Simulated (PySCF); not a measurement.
C2H4F2Si2. Atoms are numbered in the order given.

```xyz
10

Si     3.1795     0.0726     0.6034
C      1.3511     0.0140     0.3636
C      0.1269    -0.0239     0.1948
Si    -1.6842    -0.0893     0.0041
F     -2.2009     1.3113    -0.6386
F     -2.0650    -1.2716    -1.0442
H      3.8383     0.3309    -0.7200
H      3.6407    -1.2435     1.1583
H      3.5098     1.1765     1.5653
H     -2.3980    -0.3282     1.2861
```
Charge 0, spin multiplicity 1.

Geometry optimised at PBE-D3(BJ)/def2-SVP. The structure was generated by enumeration, and PubChem lists no compound with its InChIKey, so it may never have been made.

Method: PBE/def2-TZVP (PySCF).

ESP charges are fitted to the potential on shells at 1.4 to 2.0 van der Waals radii. Atomic charges (e):

```tsv
atom	ESP fit	meta-Löwdin	Mulliken	Löwdin
Si1	0.18	0.45	0.18	0.27
C2	-0.04	-0.21	-0.09	-0.17
C3	-0.24	-0.30	-0.19	-0.16
Si4	0.69	1.27	0.68	0.08
F5	-0.24	-0.47	-0.27	0.03
F6	-0.24	-0.47	-0.27	0.03
H7	-0.01	-0.06	0.00	-0.01
H8	-0.02	-0.06	0.00	-0.01
H9	-0.02	-0.06	0.00	-0.01
H10	-0.07	-0.10	-0.03	-0.03
```

Computed Mayer and Wiberg (Löwdin basis) orders of the bonds:
| bond | Mayer | Wiberg |
|---|---|---|
| Si1–C2 | 1.01 | 1.23 |
| C2–C3 | 2.50 | 2.79 |
| C3–Si4 | 1.04 | 1.17 |
| Si4–F5 | 1.16 | 1.72 |
| Si4–F6 | 1.16 | 1.72 |
| Si1–H7 | 0.93 | 0.94 |
| Si1–H8 | 0.93 | 0.94 |
| Si1–H9 | 0.93 | 0.94 |
| Si4–H10 | 0.93 | 0.90 |
